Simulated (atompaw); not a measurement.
Varying the PAW (atompaw) potential for La

Base potential:

La, PAW, made with atompaw 4.2.0.5 (PBE, scalar-relativistic). Core [Kr] 4d10, reference 4f0 5s2 5p6 5d1 6s0 6p0 (charge +2). Waves: 5s (bound): rc 2.90 bohr; 6s (bound, empty): rc 2.35 bohr; 5p (bound): rc 1.95 bohr; 6p (bound, empty): rc 3.00 bohr; 5d (bound): rc 2.30 bohr; 5d channel at -0.25 Ry: rc 2.30 bohr; 4f (bound, empty): rc 1.55 bohr; 4f channel at -0.25 Ry: rc 1.55 bohr. Local part: bessel scheme, radius 2.25 bohr. Core correction: smooth core density matched at 2.75 bohr. Augmentation charge: besselshape compensation charge, radius 3.00 bohr; PAW radius 3.00 bohr; waves and projectors: custom polynom gramschmidtortho.

All-electron outer shells of the reference configuration (PBE, scalar-relativistic, ld1.x):

| shell | level (eV) | outermost node (bohr) | outermost maximum (bohr) |
| --- | --- | --- | --- |
| 4p | -212.73 | 0.34 | 0.63 |
| 4d | -116.57 | 0.32 | 0.68 |
| 5s | -51.52 | 0.77 | 1.41 |
| 5p | -34.92 | 0.83 | 1.58 |
| 4f | -16.97 | – | 0.75 |
| 5d | -14.70 | 0.95 | 2.13 |
| 6s | -13.52 | 1.84 | 3.43 |
| 6p | -9.95 | 2.13 | 4.13 |

Cutoffs, loose and tight: the cutoffs (Ry, on a coarse ladder) from which the occupation-weighted sum of valence levels, in a spherical-Bessel basis at the reference potential, stays within 10 and 1 mRy of its value at 400 Ry. They see the waves, projectors and local potential, not the compensation charge or the core. A dash means not determined.

For the base: The cutoffs count occupied waves only; the empty 4f level needs 45 Ry at the loose tolerance.

A true bound ghost makes a file unfit for plane-wave use even where its test errors are small: the radial tests pick states by their node count and pass the ghost by.

```tsv
change	outcome	cutoff, loose	cutoff, tight	bound ghosts
base	generated	15 Ry	25 Ry	none
augmentation sinc compensation charge, radius 3.00 bohr; PAW radius 3.00 bohr; waves and projectors: custom polynom gramschmidtortho	generated	15 Ry	25 Ry	none
augmentation besselshape compensation charge, radius 3.00 bohr; PAW radius 3.00 bohr; waves and projectors: custom polynom2 7 10 vanderbiltortho	generated	15 Ry	25 Ry	s
wave 5d (bound): rc 2.30 bohr becomes 5d (bound): rc 1.68 bohr	failed: atompaw: The overlap operator has at least one negative eigenvalue!	–	–	–
wave 5d channel at -0.25 Ry: rc 2.30 bohr becomes 5d channel at -0.7 Ry: rc 2.30 bohr	generated	15 Ry	25 Ry	none
all radii scaled by about 0.93 (s 2.70, p 1.82, d 2.14, f 1.44 bohr); local potential bessel scheme, radius 2.10 bohr; augmentation besselshape compensation charge, radius 2.80 bohr; PAW radius 2.80 bohr; waves and projectors: custom polynom gramschmidtortho; core correction smooth core density matched at 2.56 bohr	failed: atompaw: The overlap operator has at least one negative eigenvalue!	–	–	–
local potential bessel scheme, radius 2.94 bohr	generated	15 Ry	25 Ry	none
wave 5p (bound): rc 1.95 bohr becomes 5p (bound): rc 2.74 bohr	generated	12 Ry	18 Ry	none
core correction smooth core density matched at 2.54 bohr	generated	15 Ry	25 Ry	none
```

Task: What comes out with this change to the base: functional LDA (PW92)?

Result: outcome: generated; cutoff, loose: 12 Ry; cutoff, tight: 25 Ry; bound ghosts: none.

Task: What comes out with this change to the base: augmentation besselshape compensation charge, radius 1.90 bohr; PAW radius 3.00 bohr; waves and projectors: custom polynom gramschmidtortho?

Result: outcome: generated, no UPF (negative core plus compensation charge); cutoff, loose: 15 Ry; cutoff, tight: 25 Ry; bound ghosts: none.

Time and hardware: 11 timed runs behind this (2 unconverged or failed) lasted 8.9 to 10 s of wall time each (median 9.8 s), on one thread (processor not recorded).
